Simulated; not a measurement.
Reactions of C₄H₇Al, SMILES `C#[C][Al]([CH3])[CH3]`.

Isolated molecules relaxed with PBE0-D4/def2-TZVP; ΔE leaves out vibrations. CCSD(T)/CBS adds triple-zeta CCSD(T) − MP2 to the extrapolated MP2 energy (def2 sets, frozen cores). This one scheme is used for every species. DFT in def2-TZVPP. B3LYP here is the variant with VWN-RPA as its local correlation; programs differ in this. No spin–orbit coupling; open shells (•) take unrestricted orbitals. def2 core potentials past Kr. For Te outer-core shells are correlated without core-valence functions, which leaves a few kJ/mol of doubt a bond. Each species was taken in one conformer, which may not be the lowest.

```tsv
reaction	ωB97M-V (eV)	ωB97X-V (eV)	B3LYP-D4 (eV)	CCSD(T)/CBS(def2) (eV)
`C#[C][Al]([CH3])[CH3]` + H₂ → `C#[C][AlH][CH3]` + CH₄	-0.23	-0.27	-0.26	-0.22
`C#[C][Al]([CH3])[CH3]` + HCl → `[CH3][Al]([CH3])[Cl]` + `C#C`	-1.15	-1.14	-1.13	-1.13
`C#[C][Al]([CH3])[CH3]` + CH₃NH₂ → `C#[C][Al]([CH3])[NH]C` + CH₄	-1.05	-1.05	-1.11	-1.07
`C#[C][Al]([CH3])[CH3]` + H–F → `[CH3][Al]([CH3])[F]` + `C#C`	-1.36	-1.37	-1.37	-1.31
`C#[C][Al]([CH3])[CH3]` + `F[SiH2]C[SiH2]Cl` → `C#[C][Al]([CH3])[F]` + `C[SiH2]C[SiH2]Cl`	-0.57	-0.58	-0.59	-0.59
`C#[C][Al]([CH3])[CH3]` + `CO[SiH2]OC` → `C#C[SiH](OC)OC` + `[CH3][AlH][CH3]`	0.26	0.26	0.26	0.28
`C#[C][Al]([CH3])[CH3]` → `C#[C][Al][CH3]`• + `[CH3]`•	3.88	3.84	3.58	3.80
`C#[C][Al]([CH3])[CH3]` + H₂Te → `[CH3][Al]([CH3])[TeH]` + `C#C`	-0.60	-0.60	-0.59	-0.68
`C#[C][Al]([CH3])[CH3]` + H–F → `C#[C][Al]([CH3])[F]` + CH₄	-2.04	-2.06	-2.09	-2.02
`C#[C][Al]([CH3])[CH3]` + `OB(O)S` → `[CH3][Al]([CH3])[S]B(O)O` + `C#C`	-0.54	-0.53	-0.53	-0.56
```

Largest T1 diagnostic: 0.015, for `C#[C][Al][CH3]`•.

Wall times of runs on species here (2 to 15 atoms): PBE0-D4/def2-TZVPP single point (23 runs), 0.05 to 7 s each on 2 to 4 threads, plus one NVIDIA H100 GPU for 3 of the runs; PBE0-D4/def2-TZVP vibrational analysis (19 runs), 0.15 s to 3.5 min each on 2 to 4 threads. They ran on various AMD EPYC, Arm Neoverse and Intel Xeon processors (where recorded). Some hosts and some GPUs were shared with other jobs. The program was a development build.
